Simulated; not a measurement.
Reactions of C₂H₆F₂Ge, SMILES `C[C](F)(F)[GeH3]`.

Program: an electronic-structure code. Geometries: PBE0-D4/def2-TZVP. ΔE: electronic, gas phase. CCSD(T)/CBS adds triple-zeta CCSD(T) − MP2 to the extrapolated MP2 energy (def2 sets, frozen cores). This one scheme is used for every species, atoms too. No spin–orbit coupling; open shells (•) take unrestricted orbitals. Spin–orbit coupling would lower the free atoms: a little for C, F; clearly for Ge. For Ge outer-core shells are correlated without core-valence functions, so the limit isn't a true one: a few kJ/mol of doubt a bond, and 10 to 20 or more in all where bonds break to atoms. Scalar relativity is left out up to krypton. One conformer a species, not always the lowest.

**Question.** Order these by ΔE at CCSD(T)/CBS, lowest first. (Best estimate.)
A. `C[C](F)(F)[GeH3]` → `C[C](F)F`• + `[GeH3]`•
B. `C[C](F)(F)[GeH3]` → `F[C]F` + `[CH3][GeH3]`
C. `C[C](F)(F)[GeH3]` + H–F → `CC(F)(F)F` + GeH₄
D. `C[C](F)(F)[GeH3]` + H₂ → `F[CH](F)[GeH3]` + CH₄
E. `C[C](F)(F)[GeH3]` → `CC(F)F` + `[GeH2]`
F. `C[C](F)(F)[GeH3]` → 2 C• + 2 F• + Ge• + 6 H•
G. `C[C](F)(F)[GeH3]` + `[SiH3]N[SiH3]` → `[SiH3][N]([SiH3])[GeH3]` + `CC(F)F`
H. `C[C](F)(F)[GeH3]` → `FC[CH](F)[GeH3]`

**Answer.** G (-54.5 kJ/mol), D (-36.9 kJ/mol), C (-13.9 kJ/mol), H (+41.4 kJ/mol), E (+130.4 kJ/mol), B (+231.7 kJ/mol), A (+319.1 kJ/mol), F (+3823.3 kJ/mol).

Largest T1 diagnostic: 0.017, for `F[C]F`.

Wall times of runs on species here (2 to 13 atoms): PBE0-D4/def2-TZVP relaxation (16 runs), 0.15 s to 2.6 min each; PBE0-D4/def2-TZVP vibrational analysis (14 runs), 0.15 s to 4 min each. They ran on 2 to 4 threads of various AMD EPYC and Arm Neoverse processors (where recorded). Some hosts were shared with other jobs. The program was a development build.
